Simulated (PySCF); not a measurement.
C5H6O2, SMILES CC(=O)[C@H]1C=CO1.

Geometry optimised at PBE0-D3(BJ)/def2-SVP. The structure was generated by enumeration; whether it is a known compound was not checked. One conformer was computed; it need not be the lowest.

Two levels are set side by side: PBE/def2-TZVP (PySCF) and ωB97X/def2-TZVP (PySCF). Same geometry, gas phase. Differences are taken from unrounded values.

```json
[
 {"quantity": "orbital gap (eV)", "ωB97X": "10.89"},
 {"quantity": "highest occupied level (eV)", "ωB97X": "-9.42"},
 {"quantity": "lowest empty level (eV)", "ωB97X": "1.47"},
 {"quantity": "dipole moment (D)", "ωB97X": "2.58"},
 {"quantity": "mean polarisability (bohr³)", "ωB97X": "60.2"}
]
```

Question: What does PBE give, and how far is it from ωB97X? (An estimate is asked for; the answer gives what the named calculation found.)

Answer: 
```csv
quantity,PBE,PBE minus ωB97X
orbital gap (eV),3.81,-7.08
highest occupied level (eV),-5.76,3.67
lowest empty level (eV),-1.94,-3.41
dipole moment (D),2.36,-0.22
mean polarisability (bohr³),63.5,3.3
```

PBE's occupied levels lie high since its potential decays too fast outside the molecule; exact exchange lowers them and widens the gap. Loosely held outer electrons make PBE densities more polarisable. Differences between two approximate levels are no errors against the true value.

Rough cost on one machine, each run with all the roots and properties that it gave: ωB97X against PBE within a factor of 2.
